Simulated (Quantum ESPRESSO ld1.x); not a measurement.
Values are calculated unless marked as measured or tabulated.
Ra I, 88 electrons, occupied as [Rn] 7s1.5 7p0.5 (fractional occupations, a model configuration). Level of theory: Dirac Kohn-Sham, LDA (Slater exchange, Perdew-Zunger correlation), spin-unpolarised, spherical densities, point nucleus; open shells fill j = l - 1/2 first (ld1.x of Quantum ESPRESSO 7.5).

Normalised radial functions P(r) = r R(r) (large component), r in bohr:

r           6p1/2    6p3/2    7p3/2
0.00306    0.0232   0.0069   0.0019
0.004282   0.0333   0.0123   0.0034
0.005992   0.0482   0.0215   0.0059
0.008385   0.0689   0.0364   0.0099
0.01173    0.0958   0.0589   0.0160
0.01642    0.1258   0.0887   0.0242
0.02298    0.1483   0.1204   0.0328
0.03215    0.1423   0.1376   0.0375
0.04499    0.0800   0.1115   0.0303
0.06295   -0.0473   0.0173   0.0047
0.0881    -0.1818  -0.1212  -0.0330
0.1243    -0.1827  -0.1889  -0.0514
0.1739     0.0382  -0.0494  -0.0133
0.2433     0.2809   0.2073   0.0566
0.3405     0.1668   0.2286   0.0617
0.4765    -0.2717  -0.1269  -0.0358
0.6668    -0.4263  -0.4095  -0.1103
0.933      0.0538  -0.1329  -0.0281
1.306      0.6808   0.4729   0.1358
1.827      0.8364   0.7920   0.1809
2.557      0.5390   0.6315   0.0263
3.578      0.2006   0.2958  -0.2244
5.006      0.0409   0.0805  -0.4049
7.005      0.0039   0.0112  -0.4036
9.803      0.0001   0.0006  -0.2498
13.72      0.0000   0.0000  -0.0925
19.2       0.0000   0.0000  -0.0190

6p1/2: eigenvalue -21.432 eV, 4 radial nodes at r = 0.0564, 0.166, 0.391, 0.908 bohr, <r> = 1.91 bohr, 90 % of the charge inside 2.77 bohr. 6p3/2: eigenvalue -15.719 eV, 4 radial nodes at r = 0.0658, 0.186, 0.431, 1.01 bohr, <r> = 2.17 bohr, 90 % of the charge inside 3.17 bohr. 7p3/2 (empty): eigenvalue -1.202 eV, 5 radial nodes at r = 0.0658, 0.185, 0.430, 0.989, 2.65 bohr, <r> = 6.94 bohr, 90 % of the charge inside 10.2 bohr.

Time and hardware: the calculation behind this took 0.85 s of wall time on one thread (processor not recorded).
